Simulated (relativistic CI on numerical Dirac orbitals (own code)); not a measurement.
## Lv X: q coefficients and field-shift factors

These numbers are calculated, not measured: Dirac-Coulomb-Breit CI, KLI orbitals optimised for each configuration, derivatives by finite differences, unscaled Slater integrals, QED left out (own radial code, finite nucleus).

CI space (outside the closed core [Rn] 5f14): 6d5 7s2, 6d7, 6d6 7s, 6d5 7s 7p, 6d3 7s2 7p2, 6d4 7s2 8s. Levels of other configurations are missing.

With x = (α/α₀)² − 1 an excitation energy changes as ω = ω₀ + qx; K = 2q/ω₀ is the relative enhancement. Terms are leading LS components, so labels can repeat. The field-shift factor is F = δν/δ⟨r²⟩ for the transition from the lowest level.

Lowest level 6d7 4F_9/2.

| Level | ω₀ (cm⁻¹) | q (cm⁻¹) | F (GHz/fm²) |
| --- | --- | --- | --- |
| 6d7 2P_3/2 | 12599.3 | -11520 | 93.6 |
| 6d7 2D_5/2 | 20218.2 | -6216 | 82.8 |
| 6d7 4F_7/2 | 45108.0 | 37140 | 106 |
| 6d7 4P_3/2 | 54317.8 | 25900 | 204 |
| 6d7 2H_9/2 | 55222.6 | 34480 | 111 |
| 6d7 4P_5/2 | 55651.7 | 16930 | 283 |
| 6d7 4P_1/2 | 59706.2 | 27250 | 189 |
| 6d7 2H_11/2 | 65873.0 | 38290 | 86.6 |
| 6d7 2G_7/2 | 68934.4 | 18840 | 265 |
| 6d7 2F_5/2 | 74678.5 | 15320 | 270 |
| 6d7 2D_3/2 | 93109.0 | 13850 | 360 |
| 6d7 4F_5/2 | 99780.6 | 59720 | 312 |
| 6d6 7s 6D_9/2 | 102503.7 | -406900 | 3560 |
| 6d7 2P_3/2 | 103534.0 | 47120 | 379 |
| 6d7 2P_1/2 | 109386.3 | 51990 | 385 |
| 6d7 2H_9/2 | 111819.3 | 68070 | 251 |
| 6d7 2F_7/2 | 114152.7 | 43230 | 410 |
| 6d6 7s 4P_5/2 | 116875.0 | -384900 | 3390 |
| 6d6 7s 6D_7/2 | 121599.5 | -377400 | 3350 |
| 6d6 7s 6D_3/2 | 128257.0 | -369800 | 3290 |
| 6d6 7s 4P_1/2 | 135071.8 | -393900 | 3560 |
| 6d7 2D_5/2 | 140745.7 | 26200 | 580 |
| 6d6 7s 6D_7/2 | 144022.3 | -373900 | 3640 |

At this charge energies of transitions that change n are usually good to better than 1 %, and those within a shell (Δn = 0) to a few per cent. Terms inside the open d or f shell come out 10 to 20 % too wide with unscaled integrals. Levels and lines within the n = 5 or 6 shells can be off by up to 10 % or somewhat more, and those that change n by about 2 %, since core polarisation is missing.

**Question.** Which transition from the lowest level has the largest |K|?

**Answer.** 6d6 7s 6D_9/2 at 102503.7 cm⁻¹, K = -7.94.
